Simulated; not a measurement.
Results of a calculation; reference values are marked as such.
Correlation energies from several functionals, in hartree. Species: Cs4+ [Kr] 4d10 5s2 5p3; Gd3+ [Xe] 4f7; Cr+ [Ar] 3d5; At2+ [Hg] 6p3. Code: a radial shooting solver on a logarithmic mesh with Libxc functionals. Model: non-relativistic Kohn-Sham, exchange-only B88, spin-polarised, spherical densities, point nucleus. Every spin shell is full or empty, so the densities are truly spherical. Functionals are evaluated on that one density, not self-consistently.

\begin{tabular}{lrrrr}
functional & Cs4+ & Gd3+ & Cr+ & At2+ \\ \hline
PW92 & -5.0566 & -6.1708 & -1.9187 & -8.7618 \\
VWN5 & -5.0790 & -6.1973 & -1.9284 & -8.7975 \\
PZ & -5.0535 & -6.1636 & -1.9086 & -8.7683 \\
Chachiyo & -4.9920 & -6.0888 & -1.8819 & -8.6674 \\
PBE & -2.8077 & -3.5179 & -0.97491 & -5.1629 \\
PBEsol & -3.1771 & -3.9607 & -1.1241 & -5.7761 \\
LYP & -2.6439 & -3.2243 & -1.0054 & -4.5286 \\
P86 & -3.1880 & -3.9706 & -1.1033 & -5.8013 \\
OP (B88) & -2.5659 & -3.1512 & -0.96725 & -4.4394 \\
SCAN & -2.8057 & -3.5441 & -0.97817 & -5.1909 \\
r2SCAN & -2.8235 & -3.5610 & -0.98487 & -5.2096 \\
B95 & -3.4701 & -4.3600 & -1.1482 & -6.4274 \\
Tao-Mo & -2.7168 & -3.4233 & -0.91711 & -5.0491 \\
\end{tabular}

Time and hardware: 4 timed runs behind this took 0.14 to 0.27 s of wall time each, on one thread (processor not recorded).
